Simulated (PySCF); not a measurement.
Isomers of C5H4O2S, mass 127.993 u with the commonest isotopes. Theory: PBE0-D3(BJ)/def2-SVP geometry optimisation, gas phase in PySCF 2.14.0. One conformer each, none proved a minimum here; rigid rotors.

Problem. Order these by rotational constant B, largest first.
A. `[O:1]=[C:2]([OH:3])[c:4]1[cH:5][cH:6][s:7][cH:8]1` with O1–C2–O3–H 0°, O1–C2–C4–C5 0°
B. `[O:1]=[CH:2][O:3][c:4]1[cH:5][cH:6][s:7][cH:8]1` with O1–C2–O3–C4 0°, C2–O3–C4–C5 3°
C. `[OH:1][c:2]1[cH:3][cH:4][c:5]([CH:6]=[S:7])[o:8]1` with H–O1–C2–C3 180°, C4–C5–C6–S7 0°

Solution. A (1175 MHz), B (1094 MHz), C (884.3 MHz).

Problem. Order these by rotational constant A, largest first.
A. `[OH:1][c:2]1[cH:3][cH:4][c:5]([CH:6]=[S:7])[o:8]1` with H–O1–C2–C3 180°, C4–C5–C6–S7 0°
B. `[O:1]=[C:2]([OH:3])[c:4]1[cH:5][cH:6][s:7][cH:8]1` with O1–C2–O3–H 0°, O1–C2–C4–C5 0°
C. `[O:1]=[CH:2][O:3][c:4]1[cH:5][cH:6][s:7][cH:8]1` with O1–C2–O3–C4 0°, C2–O3–C4–C5 3°

Solution. A (6561 MHz), C (5396 MHz), B (4495 MHz).

Problem. Order these by dipole moment, largest first.
A. `[O:1]=[C:2]([OH:3])[c:4]1[cH:5][cH:6][s:7][cH:8]1` with O1–C2–O3–H 0°, O1–C2–C4–C5 0°
B. `[OH:1][c:2]1[cH:3][cH:4][c:5]([CH:6]=[S:7])[o:8]1` with H–O1–C2–C3 180°, C4–C5–C6–S7 0°
C. `[O:1]=[CH:2][O:3][c:4]1[cH:5][cH:6][s:7][cH:8]1` with O1–C2–O3–C4 0°, C2–O3–C4–C5 3°

Solution. B (4.31 D), A (1.55 D), C (1.24 D).

```json
{"SMILES": "O=C(O)c1ccsc1", "point group": "Cs", "Ia (u·Å²)": "112.44", "Ib (u·Å²)": "430.11", "Ic (u·Å²)": "542.55", "κ": "-0.86", "μa (D)": "0.99", "μb (D)": "1.19", "μc (D)": "0.01"}
{"SMILES": "O=COc1ccsc1", "point group": "near Cs", "Ia (u·Å²)": "93.66", "Ib (u·Å²)": "461.85", "Ic (u·Å²)": "555.38", "κ": "-0.92", "μa (D)": "0.62", "μb (D)": "1.07", "μc (D)": "0.05"}
{"SMILES": "Oc1ccc(C=S)o1", "point group": "Cs", "Ia (u·Å²)": "77.02", "Ib (u·Å²)": "571.49", "Ic (u·Å²)": "648.52", "κ": "-0.96", "μa (D)": "4.20", "μb (D)": "1.00", "μc (D)": "0.00"}
```

Time and hardware: 3 timed runs behind this (PBE0-D3(BJ)/def2-SVP geometry optimisation; inputs of 12 atoms) took 45 to 56 s of wall time each, on one thread of Arm Neoverse V1 (where recorded). Some hosts were shared with other jobs, which can slow a run.
